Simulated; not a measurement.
C3H2F4 can be A, `F/C=C(\F)C(F)F`, or B, `F/C=C/C(F)(F)F`.

Computed with an electronic-structure code on PBE0-D4/def2-TZVP structures; ΔE is electronic, products minus reactants. CCSD(T)/CBS is the MP2 limit (def2-TZVPP, def2-QZVPP) plus CCSD(T) − MP2 in def2-TZVPP, frozen cores. Double bonds are as drawn, so ΔE can hold a change between cis and trans. Functionals use def2-TZVPP. B3LYP here is the variant with VWN-RPA as its local correlation; programs differ in this. Each species was taken in one conformer, which may not be the lowest.

**Question.** Which is lower in electronic energy at CCSD(T)/CBS, and by how much? (Best estimate.)

**Answer.** The program gave: B, by 76.7 kJ/mol.

**Question.** Give E(B) − E(A) in kJ/mol with ωB97M-V, LDA (SPW92), B3LYP, BLYP-D4, CCSD(T)/def2-SVP, B2PLYP, MP2/def2-TZVPP. (Best estimate.)

**Answer.** The calculation gave: ωB97M-V -78.3, LDA (SPW92) -76.7, B3LYP -70.3, BLYP-D4 -65.9, CCSD(T)/def2-SVP -89.3, B2PLYP -75.0, MP2/def2-TZVPP -81.5. None reverses the order clearly.

**Question.** Does the order hold for the free energy at 298.15 K (harmonic terms from PBE0-D4)? (Estimate.)

**Answer.** Computed: Yes: G(B) − G(A) = -77.5 kJ/mol, for one conformer each.

Largest T1 diagnostic: 0.012.

From PBE to PBE0 (25 % exact exchange), in def2-TZVPP and without D4, E(B) − E(A) moves by −4.9 kJ/mol. At CCSD(T), def2-SVP lies −12.6 kJ/mol from the extrapolated value and def2-TZVPP −1.5 kJ/mol.

Wall times of runs on species here (9 atoms): BLYP-D4/def2-TZVPP single point (2 runs), 2.1 to 2.7 s each on 2 to 4 threads; CCSD(T)/def2-TZVPP single point (2 runs), 4.6 s to 5.1 min each on 2 to 4 threads, plus one NVIDIA H100 GPU for one of the runs. The processor was Arm Neoverse V1 (where recorded). Some hosts and some GPUs were shared with other jobs. The program was a development build.
